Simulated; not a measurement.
Kinetic energies: the exact non-interacting value of the Kohn-Sham orbitals and orbital-free approximations, in hartree. Species: Xe [Xe]; Ar3+ [Ne] 3s2 3p3; Mc [Rn] 5f14 6d10 7s2 7p3; Pd [Kr] 4d10. Calculated with a radial shooting solver on a logarithmic mesh with Libxc functionals: non-relativistic Kohn-Sham, exchange-only B88, spin-polarised, spherical densities, point nucleus. Every spin shell is full or empty, so the densities are truly spherical. Functionals are evaluated on that one density, not self-consistently.

[
 {"functional": "exact", "Xe": "7232.12", "Ar3+": "523.851", "Mc": "43584.2", "Pd": "4938.02"},
 {"functional": "Thomas-Fermi", "Xe": "6856.9", "Ar3+": "486.63", "Mc": "41796", "Pd": "4670.0"},
 {"functional": "TF + vW", "Xe": "9786.9", "Ar3+": "795.79", "Mc": "55446", "Pd": "6778.7"},
 {"functional": "Perdew 92", "Xe": "7183.1", "Ar3+": "521.05", "Mc": "43316", "Pd": "4904.7"},
 {"functional": "Thakkar", "Xe": "7187.9", "Ar3+": "523.37", "Mc": "43203", "Pd": "4911.2"},
 {"functional": "Pearson", "Xe": "7166.5", "Ar3+": "516.15", "Mc": "43262", "Pd": "4891.4"},
 {"functional": "LKT", "Xe": "8577.8", "Ar3+": "678.57", "Mc": "49638", "Pd": "5915.8"},
 {"functional": "DePristo-Kress", "Xe": "7223.6", "Ar3+": "524.22", "Mc": "43494", "Pd": "4933.9"},
 {"functional": "Ernzerhof", "Xe": "7201.6", "Ar3+": "524.10", "Mc": "43388", "Pd": "4918.7"}
]

Timing: 4 timed runs behind this took 0.1 to 0.32 s of wall time each, on one thread (processor not recorded).
